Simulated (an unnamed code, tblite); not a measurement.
Removing and adding an electron: nido-7,8,9,10-C4B7H11 (C4H11B7). Total charge 0; singlet. Geometry: PBE-D4/def2-SVP. The unnamed code, gas phase; energy differences of separate SCF runs; the oxidised species was run as a doublet alone; the reduced species was run as a doublet alone.

```xyz
22

C    -0.920    0.314   -1.287
C    -0.882    0.512    1.193
B     0.992   -1.147    0.073
B    -0.532   -1.165    0.968
B    -0.550   -1.283   -0.806
B     1.502    0.575   -0.065
C    -1.562   -0.151    0.021
B     0.710   -0.197   -1.431
C     0.231    1.436    0.698
B     0.190    1.445   -0.927
B     0.746   -0.019    1.429
H    -1.547    0.351   -2.187
H    -1.459    0.766    2.091
H     1.769   -2.068    0.143
H    -0.994   -1.997    1.706
H    -1.028   -2.236   -1.368
H     2.639    0.977   -0.016
H    -2.635   -0.379    0.065
H     1.190   -0.434   -2.513
H     0.475    2.321    1.299
H     0.432    2.410   -1.613
H     1.234   -0.032    2.530
```

The xTB rows come from tblite.

```json
{"level": "GFN2-xTB", "−HOMO (eV)": "9.24", "vertical IE (eV)": "11.98", "−LUMO (eV)": "3.89", "vertical EA (eV)": "1.23", "HOMO–LUMO gap (eV)": "5.35", "IE − EA (eV)": "10.75", "remarks": "–"}
{"level": "PBE-D4/def2-TZVP", "−HOMO (eV)": "6.46", "vertical IE (eV)": "9.09", "−LUMO (eV)": "0.78", "vertical EA (eV)": "-0.89", "HOMO–LUMO gap (eV)": "5.68", "IE − EA (eV)": "9.98", "remarks": "HOMO above zero (-1 doublet)"}
{"level": "PBE0-D4/def2-TZVP", "−HOMO (eV)": "7.48", "vertical IE (eV)": "9.22", "−LUMO (eV)": "-0.08", "vertical EA (eV)": "-1.15", "HOMO–LUMO gap (eV)": "7.57", "IE − EA (eV)": "10.37", "remarks": "HOMO above zero (-1 doublet)"}
```

Problem. Estimate the rows for GFN1-xTB, r2SCANh-D4/def2-TZVP.

Solution. 
```tsv
level	−HOMO (eV)	vertical IE (eV)	−LUMO (eV)	vertical EA (eV)	HOMO–LUMO gap (eV)	IE − EA (eV)	remarks
GFN1-xTB	10.84	13.44	5.04	2.42	5.79	11.02	–
r2SCANh-D4/def2-TZVP	7.01	9.12	0.21	-1.19	6.79	10.31	HOMO above zero (-1 doublet)
```

   A HOMO above zero means that the electron is unbound at that level or that self-interaction error raises the level; the energy of removing that electron tells which. Raw xTB energy differences between charge states are shifted by several eV; the methods need an empirical correction for them. Sets without diffuse functions give affinities that are too small. A negative affinity means that the extra electron isn't bound; its size then hangs on the basis.

Wall-clock times with 22 atoms in the input: PBE-D4/def2-TZVP single point in the unnamed code (3 runs), 7.5 to 17 s each on 4 threads; PBE0-D4/def2-TZVP single point in the unnamed code (3 runs), 12 to 42 s each on 4 threads; r2SCANh-D4/def2-TZVP single point in the unnamed code (3 runs), 23 to 45 s each on 4 threads. They ran on Intel Xeon at 2.8 GHz. Each time covers all that its run computed. The hosts were shared, and the unnamed code was a development build.
